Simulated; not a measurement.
The einsteinium ion Es+, 98 electrons, occupied as [Rn] 5f11.5 6d0.5 (fractional occupations, a model configuration). Method: Dirac Kohn-Sham, LDA (Slater exchange, Perdew-Wang correlation), spin-unpolarised, spherical densities, finite nucleus; open shells are shared between the two j in proportion to 2j + 1; Fermi nuclear charge, rms radius 5.85 fm (estimated from 0.836 A^(1/3) + 0.57 fm); computed with a radial shooting solver on a logarithmic mesh with Libxc functionals.

Unscreened Slater integrals over Kohn-Sham orbitals (hartree). Large and small components are both included.

| integral | value |
|---|---|
| F0(6d5/2,6d5/2) | 0.27207 |
| F2(6d5/2,6d5/2) | 0.13578 |
| F4(6d5/2,6d5/2) | 0.087195 |
| F0(6d5/2,6d3/2) | 0.28197 |
| F2(6d5/2,6d3/2) | 0.14037 |
| G2(6d5/2,6d3/2) | 0.13997 |
| G4(6d5/2,6d3/2) | 0.089976 |
| F0(6d5/2,5f7/2) | 0.35372 |
| F2(6d5/2,5f7/2) | 0.093002 |
| F4(6d5/2,5f7/2) | 0.046091 |
| G1(6d5/2,5f7/2) | 0.056108 |
| G3(6d5/2,5f7/2) | 0.038696 |
| G5(6d5/2,5f7/2) | 0.028199 |
| F0(6d5/2,5f5/2) | 0.35556 |
| F2(6d5/2,5f5/2) | 0.089318 |
| F4(6d5/2,5f5/2) | 0.043258 |
| G1(6d5/2,5f5/2) | 0.049000 |
| G3(6d5/2,5f5/2) | 0.034711 |
| G5(6d5/2,5f5/2) | 0.025534 |
| F0(6d3/2,6d3/2) | 0.29312 |
| F2(6d3/2,6d3/2) | 0.14651 |
| F0(6d3/2,5f7/2) | 0.37805 |
| F2(6d3/2,5f7/2) | 0.10717 |
| G3(6d3/2,5f7/2) | 0.047267 |
| G5(6d3/2,5f7/2) | 0.034354 |
| F0(6d3/2,5f5/2) | 0.38031 |
| F2(6d3/2,5f5/2) | 0.10336 |
| G1(6d3/2,5f5/2) | 0.061243 |
| G3(6d3/2,5f5/2) | 0.042832 |
| F0(5f7/2,5f7/2) | 0.75975 |
| F2(5f7/2,5f7/2) | 0.36514 |
| F4(5f7/2,5f7/2) | 0.23532 |
| F6(5f7/2,5f7/2) | 0.17180 |
| F0(5f7/2,5f5/2) | 0.77639 |
| F2(5f7/2,5f5/2) | 0.37439 |
| F4(5f7/2,5f5/2) | 0.24167 |
| G2(5f7/2,5f5/2) | 0.37375 |
| G4(5f7/2,5f5/2) | 0.24136 |
| G6(5f7/2,5f5/2) | 0.17636 |
| F0(5f5/2,5f5/2) | 0.79389 |
| F2(5f5/2,5f5/2) | 0.38459 |
| F4(5f5/2,5f5/2) | 0.24876 |

Run time: the calculation behind this needed 0.2 s of wall time on one thread (processor not recorded).
